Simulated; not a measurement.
All-electron atom: Am in [Rn] 5f7 7s2. Calculated with a radial shooting solver on a logarithmic mesh with Libxc functionals: scalar-relativistic Kohn-Sham, revPBE, spin-polarised, spherical densities, finite nucleus; open shells are filled with parallel spins first (spin-orbit coupling, left out, can overturn this in heavy ions); Fermi nuclear charge, rms radius 5.9048 fm.

Unscreened Slater integrals over Kohn-Sham orbitals (eV). They are taken over the spin-up orbitals.

F0(5f,5f): 18.839
F2(5f,5f): 9.1451
F4(5f,5f): 5.9012
F6(5f,5f): 4.3077
F0(5f,7s): 7.7510
G3(5f,7s): 0.47227
F0(5f,6p): 15.645
F2(5f,6p): 7.0426
G2(5f,6p): 4.9381
G4(5f,6p): 3.5776
F0(5f,6s): 18.042
G3(5f,6s): 5.8334
F0(7s,7s): 6.0939
F0(7s,6p): 7.5835
G1(7s,6p): 0.68525
F0(7s,6s): 7.7375
G0(7s,6s): 0.25981
F0(6p,6p): 14.158
F2(6p,6p): 7.7120
F0(6p,6s): 15.561
G1(6p,6s): 9.5736
F0(6s,6s): 17.688

Derived for the open shells (J is the average intra-shell exchange parameter used in DFT+U). 5f: F4/F2 = 0.645, F6/F2 = 0.471, J = (286 F2 + 195 F4 + 250 F6)/6435 = 0.7526 eV.

Run time: the calculation behind this took 0.36 s on one thread (processor not recorded).
